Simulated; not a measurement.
One start relaxed at several levels (unnamed code in def2-TZVP; correlated levels with the program's default frozen cores; the program runs unrestricted): [SeCl]+, multiplicity 3.

```xyz
2

Se    -0.5931    -0.6103    -0.5907
Cl     0.5931     0.6103     0.5907
```
Charge +1, spin multiplicity 3.

CCSD(T) started from a stationary point reached with PBE0/def2-TZVP. Bonds are judged by distance (1.2 times the sum of covalent radii, 1.32 for bridging hydrogen, 1.5 where pieces are held stiffly; atoms across a flat four-ring of two O, N, S or halogen bridges, and doubly bridged s-block atoms, are not joined).

The multiplicity alone is fixed; the levels may sit in different spatial states.

| level | first stationary point | lowering from it (kcal/mol) | final structure | point group | Cl–Se bonds (Å) | lowest mode (cm⁻¹) | rough cost (core-s, shared machine) |
|---|---|---|---|---|---|---|---|
| PBE | minimum | 0.0 | same bonds | C∞v | 2.052 | 508 | 20 |
| r2SCAN | minimum | 0.0 | same bonds | C∞v | 2.032 | 528 | 40 |
| B3LYP (VWN5) | minimum | 0.0 | same bonds | C∞v | 2.048 | 514 | 40 |
| PBE0 | minimum | 0.0 | same bonds | C∞v | 2.026 | 539 | 40 |
| CCSD(T) | minimum | 0.0 | same bonds | C∞v | 2.043 | 520 | 2000 (from a pre-relaxed start) |

No other multiplicity that converged ends lower.
PBE, B3LYP (VWN5): At the end point <S²> = 2.00.
r2SCAN, PBE0: At the end point <S²> = 2.01.
CCSD(T): At the end point <S²> of the reference = 2.02.
